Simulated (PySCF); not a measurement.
## Mayer bond orders and bond lengths

C5H3F3NP.
Atom-mapped SMILES: `[F:1][C:2]([F:3])([F:4])[c:5]1[cH:6][p:7][cH:8][cH:9][n:10]1` (hydrogens: H11 on C6; H12 on C8; H13 on C9)

Structure used (GFN2-xTB), in Å, numbered top down from 1:
```
atom  x, y, z in Å
F1    -2.6022   -0.2368    1.0950
C2    -1.9718    0.4771    0.1417
F3    -2.1563    1.7611    0.4309
F4    -2.6398    0.2307   -1.0024
C5    -0.5131    0.0773    0.0258
C6    -0.2434   -1.2446   -0.2722
P7     1.3703   -1.8665   -0.4413
C8     2.2432   -0.3964   -0.1319
C9     1.6475    0.8171    0.1488
N10    0.3506    1.0544    0.2264
H11   -1.0763   -1.9221   -0.4066
H12    3.3237   -0.4412   -0.1627
H13    2.2633    1.6905    0.3307
```

Bond orders from the PBE0/pcSseg-1 density (PySCF). Isolated species at its GFN2-xTB geometry, gas phase.

Question: How far do the computed orders between heavy atoms stray from the drawn ones?

Answer: The largest departure is 0.186, at P7–C8 (drawn aromatic, 1.314), counting aromatic bonds as 1.5. The bonds drawn aromatic range from 1.31 to 1.51.

Question: Give the Mayer order of every bond between heavy atoms, beside its length.

Answer: 
| bond | drawn as | length (Å) | Mayer order |
| --- | --- | --- | --- |
| F1–C2 | single | 1.348 | 0.988 |
| C2–F3 | single | 1.329 | 1.035 |
| C2–F4 | single | 1.348 | 0.988 |
| C2–C5 | single | 1.517 | 0.979 |
| C5–C6 | aromatic | 1.382 | 1.326 |
| C6–P7 | aromatic | 1.738 | 1.323 |
| P7–C8 | aromatic | 1.738 | 1.314 |
| C8–C9 | aromatic | 1.381 | 1.408 |
| C9–N10 | aromatic | 1.321 | 1.485 |
| N10–C5 | aromatic | 1.319 | 1.514 |

By pair of heavy elements: C–F: lowest F1–C2 and C2–F4 (0.988, 1.348 Å), highest C2–F3 (1.035, 1.329 Å). C–C: lowest C2–C5 (0.979, 1.517 Å), highest C8–C9 (1.408, 1.381 Å). C–P: all 2 within 0.02 of one another (1.314 to 1.323). C–N: lowest C9–N10 (1.485, 1.321 Å), highest N10–C5 (1.514, 1.319 Å). Bonds named together lie within 0.004.

Question: And the bonds to hydrogen?

Answer: C–H: 0.93 to 0.97 (3 bonds).

Question: Sum the orders of all bonds at each heavy atom with more than one neighbour and set the sums beside the valence in the SMILES.

Answer: C2 3.990 (drawn 4), C5 3.819 (drawn 4), C6 3.575 (drawn 4), P7 2.637 (drawn 3), C8 3.659 (drawn 4), C9 3.862 (drawn 4), N10 2.999 (drawn 3). Orders between atoms that aren't bonded are not in these sums.

Mayer orders depend on the basis set.

These values come from a run that also computed NMR shieldings. The run took 51 s wall on Arm Neoverse N1, one thread (shared host), and the process peaked at 0.83 GiB of memory.
